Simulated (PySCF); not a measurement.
# A series of derivatives of FC1[SiH2]CC[SiH2][SiH2]1

Parent skeleton `[F:1][CH:2]1[SiH2:3][CH2:4][CH2:5][SiH2:6][SiH2:7]1`; one hydrogen on atom 4 is replaced by X. Hydrogens on one atom are averaged.

PySCF calculation with GFN2-xTB geometry and shieldings: GIAO PBE0/pcSseg-1; no solvent model, one conformer, non-relativistic.

Scale: 19F (170.95 ppm) against CFCl3; TMS for 13C (186.93 ppm) and 29Si (349.16 ppm) and 1H (31.72 ppm) (reference shieldings calculated alike).

Known members:
```tsv
X	F1	C2	Si3	C4	C5	Si6	Si7	H(C2)	H(Si3)
ethynyl	-290.2	82.7	-35.9	10.5	17.0	-79.2	-80.9	5.61	4.33
```

Four more derivatives gave (δ, ppm):
```tsv
compound	F1	C2	Si3	C4	C5	Si6	Si7	H(C2)	H(Si3)
1	-294.4	79.3	-43.2	66.3	19.0	-83.5	-76.0	5.77	4.40
2	-282.2	79.1	-45.7	33.0	8.9	-77.8	-74.0	5.64	4.46
3	-291.0	82.3	-37.7	21.8	15.1	-77.7	-81.0	5.70	4.25
4	-289.7	82.0	-35.2	6.9	14.0	-77.3	-79.7	5.66	4.44
```

**Question.** Their substituents are C2H5, CHF2, CN, OSiH3. Which is which?

**Answer.** 1: X = OSiH3 (F[C@@H]1[SiH2][SiH2]C[C@@H](O[SiH3])[SiH2]1); 2: X = CHF2 (FC(F)[C@@H]1C[SiH2][SiH2][C@@H](F)[SiH2]1); 3: X = C2H5 (CC[C@@H]1C[SiH2][SiH2][C@@H](F)[SiH2]1); 4: X = CN (N#C[C@@H]1C[SiH2][SiH2][C@@H](F)[SiH2]1).

Unscaled 19F shifts against computed CFCl3 carry errors that often reach 10 to 50 ppm.

Run times: 5 timed runs behind this (PBE0/pcSseg-1 NMR shielding; inputs of 19 to 24 atoms) took 61 s to 2 min of wall time each (median 99 s), on one thread of various Arm Neoverse processors. The hosts were shared with other jobs, which can slow a run.
